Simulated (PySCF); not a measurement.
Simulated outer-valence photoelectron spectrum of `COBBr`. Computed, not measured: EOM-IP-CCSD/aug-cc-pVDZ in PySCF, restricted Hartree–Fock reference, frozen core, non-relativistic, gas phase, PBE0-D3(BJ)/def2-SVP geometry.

Each root has a Gaussian of 0.5 eV full width with its one-hole share as area; cross sections and vibrations are left out, and the highest printed point is 100.

ionisation energy (eV), intensity and a bar:
```
     10.0          0 
     10.2          3 #
     10.4         22 #######
     10.6         67 ####################
     10.8        100 ##############################
     11.0         78 #######################
     11.2         39 ############
     11.4         42 ############
     11.6         57 #################
     11.8         37 ###########
     12.0         15 ####
     12.2         26 ########
     12.4         54 ################
     12.6         47 ##############
     12.8         17 #####
     13.0          6 ##
     13.2         22 ######
     13.4         51 ###############
     13.6         51 ###############
     13.8         20 ######
     14.0          3 #
     14.2          0 
     14.4          0 
     14.6          0 
     14.8          5 #
     15.0         25 #######
     15.2         53 ################
     15.4         47 ##############
     15.6         17 #####
     15.8          6 ##
     16.0         24 #######
     16.2         69 #####################
     16.4         99 ##############################
     16.6         72 ######################
     16.8         26 ########
     17.0          4 #
     17.2          0
```

Problem. Where are the maxima, and how many lines lie under the curve?

Solution. 6 maxima, at 10.8, 11.6, 12.5, 13.5, 15.3 and 16.4 eV, from 8 lines. At this width some lines have no maximum of their own.

Problem. List the lines with their holes.

Solution. 
```csv
E (eV),leading hole (HF orbital),area,Koopmans (eV)
10.71,HOMO,0.96,11.28
10.93,HOMO-1,0.96,11.58
11.60,HOMO-2,0.95,12.70
12.47,HOMO-3,0.95,13.62
13.50,HOMO-4,0.95,14.58
15.27,HOMO-5,0.94,16.44
16.30,HOMO-6,0.94,17.83
16.51,HOMO-7,0.94,18.20
```

The widest gap, 1.77 eV, lies between 13.50 and 15.27 eV. Only orbitals with −ε under 21 eV, eight at most, were ionised, so the high end of the curve may lack lines.

The values belong to the conformer `[CH3:1][O:2][BH:3][Br:4]`: C1–O2–B3–Br4 0°.

Run time: the PySCF run behind this (8 atoms in its input) took 3.9 min of wall time on one thread (processor not recorded).
